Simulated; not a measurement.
The arsenic ion As7+, 26 electrons, occupied as [Ar] 3d7 4p1 (not the ground configuration).

All-electron calculation, Dirac Kohn-Sham, HCTH/407, spin-unpolarised, spherical densities, point nucleus; open shells fill j = l - 1/2 first. Program: a radial shooting solver on a logarithmic mesh with Libxc functionals.

Energy parts (hartree):
| part | energy |
|---|---|
| total | -2243.05002 |
| kinetic | 2294.13996 |
| electron-nucleus | -5273.28511 |
| Hartree | 816.27132 |
| exchange-correlation | -80.17620 |

Orbitals (lengths in bohr, moments of r in powers of bohr):
[
 {"orbital": "1s1/2", "occ.": "2", "eigenvalue (hartree)": "-436.0669", "<r>": "0.04553", "<r^2>": "0.002790", "small-component weight": "1.42e-02"},
 {"orbital": "2s1/2", "occ.": "2", "eigenvalue (hartree)": "-60.48172", "<r>": "0.2024", "<r^2>": "0.04835", "small-component weight": "2.79e-03"},
 {"orbital": "2p1/2", "occ.": "2", "eigenvalue (hartree)": "-54.70279", "<r>": "0.1745", "<r^2>": "0.03737", "small-component weight": "2.78e-03"},
 {"orbital": "2p3/2", "occ.": "4", "eigenvalue (hartree)": "-53.35851", "<r>": "0.1782", "<r^2>": "0.03884", "small-component weight": "2.72e-03"},
 {"orbital": "3s1/2", "occ.": "2", "eigenvalue (hartree)": "-12.32161", "<r>": "0.5793", "<r^2>": "0.3847", "small-component weight": "6.95e-04"},
 {"orbital": "3p1/2", "occ.": "2", "eigenvalue (hartree)": "-10.35182", "<r>": "0.5823", "<r^2>": "0.3950", "small-component weight": "6.52e-04"},
 {"orbital": "3p3/2", "occ.": "4", "eigenvalue (hartree)": "-10.14903", "<r>": "0.5911", "<r^2>": "0.4068", "small-component weight": "6.38e-04"},
 {"orbital": "3d3/2", "occ.": "4", "eigenvalue (hartree)": "-6.76917", "<r>": "0.5884", "<r^2>": "0.4186", "small-component weight": "5.42e-04"},
 {"orbital": "3d5/2", "occ.": "3", "eigenvalue (hartree)": "-6.73579", "<r>": "0.5913", "<r^2>": "0.4225", "small-component weight": "5.38e-04"},
 {"orbital": "4s1/2", "occ.": "0", "eigenvalue (hartree)": "-4.07863", "<r>": "1.417", "<r^2>": "2.255", "small-component weight": "1.80e-04"},
 {"orbital": "4p1/2", "occ.": "1", "eigenvalue (hartree)": "-3.51044", "<r>": "1.519", "<r^2>": "2.602", "small-component weight": "1.59e-04"},
 {"orbital": "4p3/2", "occ.": "0", "eigenvalue (hartree)": "-3.47396", "<r>": "1.535", "<r^2>": "2.657", "small-component weight": "1.57e-04"},
 {"orbital": "4d3/2", "occ.": "0", "eigenvalue (hartree)": "-2.59270", "<r>": "1.779", "<r^2>": "3.602", "small-component weight": "1.20e-04"},
 {"orbital": "4d5/2", "occ.": "0", "eigenvalue (hartree)": "-2.58737", "<r>": "1.784", "<r^2>": "3.619", "small-component weight": "1.20e-04"},
 {"orbital": "5p1/2", "occ.": "0", "eigenvalue (hartree)": "-1.82954", "<r>": "2.813", "<r^2>": "8.899", "small-component weight": "7.85e-05"},
 {"orbital": "4f5/2", "occ.": "0", "eigenvalue (hartree)": "-1.81934", "<r>": "2.123", "<r^2>": "5.072", "small-component weight": "6.30e-05"},
 {"orbital": "4f7/2", "occ.": "0", "eigenvalue (hartree)": "-1.81905", "<r>": "2.123", "<r^2>": "5.075", "small-component weight": "6.30e-05"},
 {"orbital": "5p3/2", "occ.": "0", "eigenvalue (hartree)": "-1.81477", "<r>": "2.833", "<r^2>": "9.030", "small-component weight": "7.79e-05"}
]

The highest occupied level is 4p1/2 at -95.524 eV. The configuration is held as typed, so some empty levels lie below it. The density falls to 0.001 e/bohr^3 at r = 2.63 bohr.

Cost: the calculation behind this took 0.16 s of wall time on one thread (processor not recorded).
